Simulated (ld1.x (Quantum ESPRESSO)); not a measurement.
copper (Cu): PAW pseudisation with LDA (PZ), scalar-relativistic reference atom.

| Item | Value |
| --- | --- |
| Element | Cu (Z = 29) |
| Generator | ld1.x (Quantum ESPRESSO) 7.5 |
| Type | PAW |
| Functional | LDA (PZ) |
| Relativity | scalar-relativistic |
| Frozen core | [Ar] |
| Valence charge | 11 |
| Reference configuration | 3d10 4s1 4p0 |
| Partial waves | 4s (bound): rcut 1.85, rcutus 2.35 bohr; 4s channel at 4.3 Ry: rcut 1.85, rcutus 2.35 bohr; 4p (bound, empty): rcut 3.05, rcutus 4.20 bohr; 4p channel at 2.7 Ry: rcut 3.05, rcutus 4.20 bohr; 3d (bound): rcut 0.95, rcutus 1.00 bohr; 3d channel at 0.05 Ry: rcut 0.95, rcutus 1.00 bohr |
| Local potential | all-electron potential smoothed inside 3.20 bohr (lloc = -1) |
| Core correction | Bessel-smoothed model core inside 0.75 bohr |
| Augmentation charge | BESSEL, radius 0.90 bohr |

Results:

```json
{
  "Cutoffs needed": "140 Ry and 230 Ry (the cutoffs (Ry, on a coarse ladder) from which the occupation-weighted sum of valence levels, in a spherical-Bessel basis at the reference potential, stays within 10 and 1 mRy of its value at 400 Ry)",
  "Ghost test": "no extra level below or beside the all-electron valence levels (s, p, d, f tested) (spherical-Bessel basis up to 400 Ry, 20 bohr box)",
  "Largest excitation error": "-623 meV (all-electron minus pseudo) for 3d8 4s0 4p0, out of 7 test configurations",
  "Lowest eigenvalue of the overlap operator": "0.66 (s channel)"
}
```

Generation and tests took about 2.6 s on one core of a shared server CPU.
